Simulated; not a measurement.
Minus the highest occupied eigenvalue as an estimate of the ionisation energy, At40+ to At59+. The LB94 potential has the -1/r tail that LDA and GGA lack but no energy functional. All-electron calculation, Dirac Kohn-Sham, LB94 model potential, spin-unpolarised, spherical densities, finite nucleus; open shells fill j = l - 1/2 first; Fermi nuclear charge, rms radius 5.5391 fm. Program: a radial shooting solver on a logarithmic mesh with Libxc functionals.

| species | configuration | HOMO | -e(HOMO) (eV) | <r> (bohr) | IE, NIST (eV) | kind |
|---|---|---|---|---|---|---|
| At40+ | [Kr] 4d9 | 4d5/2 | 2006.9 | 0.361 | 2007 | theory |
| At41+ | [Kr] 4d8 | 4d5/2 | 2070.7 | 0.358 | 2071 | theory |
| At42+ | [Kr] 4d7 | 4d5/2 | 2135.1 | 0.356 | 2139 | theory |
| At43+ | [Kr] 4d6 | 4d5/2 | 2200.1 | 0.354 | 2203 | theory |
| At44+ | [Kr] 4d5 | 4d5/2 | 2265.8 | 0.351 | 2266 | theory |
| At45+ | [Kr] 4d4 | 4d3/2 | 2372.1 | 0.342 | 2373 | theory |
| At46+ | [Kr] 4d3 | 4d3/2 | 2440.2 | 0.340 | 2439 | theory |
| At47+ | [Kr] 4d2 | 4d3/2 | 2509.0 | 0.337 | 2510 | theory |
| At48+ | [Kr] 4d1 | 4d3/2 | 2578.4 | 0.335 | 2576 | theory |
| At49+ | [Kr] | 4p3/2 | 2845.2 | 0.347 | 2841 | theory |
| At50+ | [Ar] 3d10 4s2 4p5 | 4p3/2 | 2913.2 | 0.345 | 2905 | theory |
| At51+ | [Ar] 3d10 4s2 4p4 | 4p3/2 | 2981.7 | 0.343 | 2977 | theory |
| At52+ | [Ar] 3d10 4s2 4p3 | 4p3/2 | 3050.7 | 0.342 | 3042 | theory |
| At53+ | [Ar] 3d10 4s2 4p2 | 4p1/2 | 3331.4 | 0.317 | 3312 | theory |
| At54+ | [Ar] 3d10 4s2 4p1 | 4p1/2 | 3406.2 | 0.315 | 3388 | theory |
| At55+ | [Ar] 3d10 4s2 | 4s1/2 | 3603.2 | 0.319 | 3573 | theory |
| At56+ | [Ar] 3d10 4s1 | 4s1/2 | 3678.4 | 0.318 | 3649 | semi-emp. |
| At57+ | [Ar] 3d10 | 3d5/2 | 5952.0 | 0.150 | 5976 | theory |
| At58+ | [Ar] 3d9 | 3d5/2 | 6106.3 | 0.149 | 6122 | theory |
| At59+ | [Ar] 3d8 | 3d5/2 | 6262.1 | 0.148 | 6279 | theory |

Reference values: NIST Atomic Spectra Database (exp. = measured, semi-emp. = semi-empirical, theory = theoretical value adopted there). Spin polarisation and multiplet splitting are left out.

Beside tabulated values, note that spin-unpolarised runs miss the spin-polarisation part of the exchange energy of open shells.

Timing: 20 timed runs behind this needed 0.12 to 0.18 s of wall time each (median 0.15 s), on one thread (processor not recorded).
